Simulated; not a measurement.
The numbers below are computed, except where a source is named.
Np+, 92 electrons, occupied as [Rn] 5f5 7s1 (not the ground configuration).

Level of theory: Dirac Kohn-Sham, PBE, spin-unpolarised, spherical densities, finite nucleus; open shells fill j = l - 1/2 first; Fermi nuclear charge, rms radius 5.7436 fm (a radial shooting solver on a logarithmic mesh with Libxc functionals).

Energy parts (hartree):
part                       energy
total                 -28859.8905
kinetic                35496.7108
electron-nucleus      -74610.1724
Hartree                10741.7543
exchange-correlation    -488.1831

Orbitals (lengths in bohr, moments of r in powers of bohr):
orbital,occ.,eigenvalue (hartree),<r^2>,<1/r>
1s1/2,2,-4363.494,0.0002542,124.8
2s1/2,2,-818.4181,0.003737,31.65
2p1/2,2,-790.3426,0.002565,31.64
2p3/2,4,-641.9247,0.003729,23.08
3s1/2,2,-207.3888,0.02417,11.51
3p1/2,2,-194.4178,0.02167,11.42
3p3/2,4,-160.1253,0.02778,9.158
3d3/2,4,-139.3358,0.02081,9.062
3d5/2,6,-132.4170,0.02244,8.610
4s1/2,2,-53.24168,0.1119,4.934
4p1/2,2,-47.33825,0.1113,4.827
4p3/2,4,-38.34985,0.1386,4.049
4d3/2,4,-28.88505,0.1377,3.870
4d5/2,6,-27.23668,0.1463,3.712
4f5/2,6,-14.79225,0.1392,3.449
4f7/2,8,-14.35871,0.1434,3.389
5s1/2,2,-11.94238,0.4785,2.195
5p1/2,2,-9.62696,0.5187,2.084
5p3/2,4,-7.47641,0.6468,1.794
5d3/2,4,-4.07341,0.8194,1.570
5d5/2,6,-3.75473,0.8753,1.510
5f5/2,5,-0.27462,2.819,0.9276
5f7/2,0,-0.24261,3.116,0.8945
6s1/2,2,-1.93344,2.371,0.9149
6p1/2,2,-1.27332,3.010,0.8055
6p3/2,4,-0.93845,4.019,0.6822
7s1/2,1,-0.32244,16.56,0.3263

The highest occupied level is 5f5/2 at -7.473 eV. Summed over all electrons, <r^2> = 75.46 bohr^2, which gives a Langevin (diamagnetic) susceptibility term of -59.8 x 10^-6 cm^3/mol.

Run time: the calculation behind this needed 0.22 s of wall time on one thread (processor not recorded).
